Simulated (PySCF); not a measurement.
# ReO3(CN) at several levels of theory

Computed with PySCF 2.14.0 (density fitting, no spin-orbit coupling) at the geometry relaxed with B3LYP:

```xyz
6
ReO3(CN) (singlet)
Re    0.0000   -0.0954   -0.2385
O     1.4044    0.0788   -1.1862
O     0.0000    0.9990    1.0667
O    -1.4044    0.0788   -1.1862
C     0.0000   -2.0018    0.5383
N     0.0000   -3.0789    0.9797
```

```
 level                                                           basis    state  HOMO (eV)  gap (eV)  charge on Re1 (e)  dipole about the centre of mass (D)  largest force component (eV/Å)
 B3LYP      Re def2-SVP with ECP60, O def2-SVP, C def2-SVP, N def2-SVP  singlet     -10.36      5.78               1.25                                 0.73                            0.02
 M06-L                                                        the same  singlet      -9.40      4.29               1.46                                 0.83                            0.57
r2SCAN                                                        the same  singlet      -9.43      4.28               1.30                                 0.76                            0.72
   PBE                                                        the same  singlet      -8.93      3.91               1.11                                 0.76                            1.53
 B3LYP  Re def2-TZVP with ECP60, O def2-TZVP, C def2-TZVP, N def2-TZVP  singlet     -10.40      5.72               1.48                                 0.94                            0.92
 B3LYP         Re x2c-SVPall, O x2c-SVPall, C x2c-SVPall, N x2c-SVPall  singlet     -10.47      5.60               1.06                                 0.75                            0.61
```

Charges are Mulliken's, which hang on the basis. The relaxation used the grid (50, 194), these runs (75, 302) or, all-electron (x2c bases, spin-free X2C Hamiltonian), (99, 590).

Problem. What does TPSS with Re def2-SVP with ECP60, O def2-SVP, C def2-SVP, N def2-SVP give here?

Solution. state singlet, HOMO (eV) -9.07, gap (eV) 4.07, charge on Re1 (e) 1.24, dipole about the centre of mass (D) 0.76, largest force component (eV/Å) 1.13. Time: 7.3 s on 2 threads of Intel(R) Xeon(R) 6975P-C (Granite Rapids), on a shared host, from an already converged density.

In the first row's basis the gap widens with exact exchange: 3.9 to 4.3 eV for PBE, TPSS, r2SCAN, M06-L (none); 5.8 eV for B3LYP (a fixed share).
